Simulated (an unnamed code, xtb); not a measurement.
# Ranking isomers of C4H7F2NO

8 gas-phase structures of C4H7F2NO, from a drawn sample of its isomers (lower ones may exist). Each was relaxed with GFN2-xTB; where two conformers were screened, the lower at r2SCAN-D4/def2-SVP is listed:

A. `CC(=O)NCC(F)F`, a singlet
B. `NC(=O)CCC(F)F`, a singlet
C. `NC(=O)C[C@H](F)CF`, a singlet
D. `CNC(=O)CC(F)F`, a singlet
E. `C[C@H](C(N)=O)C(F)F`, a singlet
F. `C=N[C@H](C)OC(F)F`, a singlet
G. `CN(C=O)CC(F)F`, a singlet
H. `CNC(=O)C(C)(F)F`, a singlet

Estimate their order in r2SCAN-D4/def2-SVP energy at these geometries, lowest first.

Calculated order at r2SCAN-D4/def2-SVP: B (0.000), E (0.019), H (0.138), A (0.214), D (0.268), C (0.499), G (0.625), F (1.579) eV. Less than 1 kcal/mol parts B and E, so the order within that pair means little.

Energies above the lowest of each column, in eV; the last columns are at PBE0-D3(BJ)/def2-SVP geometries and were run for some of them only (a dash: not run or not comparable):

| structure | GFN2-xTB | HF/STO-3G | r2SCAN-D4/def2-SVP | PBE0-D3(BJ)/def2-SVP | CCSD(T)/def2-SVP + ΔMP2/def2-TZVPP |
| --- | --- | --- | --- | --- | --- |
| B | 0.037 | 0.043 | 0.000 | 0.000 | 0.000 |
| E | 0.051 | 0.070 | 0.019 | 0.027 | 0.063 |
| H | 0.000 | 0.019 | 0.138 | 0.166 | 0.251 |
| A | 0.016 | 0.000 | 0.214 | 0.206 | 0.234 |
| D | 0.040 | 0.136 | 0.268 | 0.262 | 0.303 |
| C | 0.270 | 0.419 | 0.499 | – | – |
| G | 0.137 | 0.331 | 0.625 | – | – |
| F | 0.985 | 0.692 | 1.579 | – | – |

CCSD(T)/def2-SVP + ΔMP2/def2-TZVPP puts B lowest of those it was run on; GFN2-xTB picks H, HF/STO-3G picks A. CCSD(T)/def2-SVP + ΔMP2/def2-TZVPP orders those it was run on as B (0.000), E (0.063), A (0.234), H (0.251), D (0.303) eV. Less than 1 kcal/mol parts A and H, so the order within that pair means little. Some further structures that were screened fall inside this span and aren't listed. Flexible structures stand in one conformer each, not always the lowest. Frequencies (GFN2-xTB) were run for A, B, D, E, H alone. ΔMP2 is the change of the MP2 energy from the smaller to the larger basis.

Over these structures GFN2-xTB departs from r2SCAN-D4/def2-SVP by 0.159 eV on average once a common shift is removed. The r2SCAN-D4/def2-SVP energy: about 2.1 s on a shared host (unnamed code).

Hardware for the timed runs behind this: 4 threads of Arm Neoverse V1. The machines were shared with other jobs. The unnamed code was a development build.
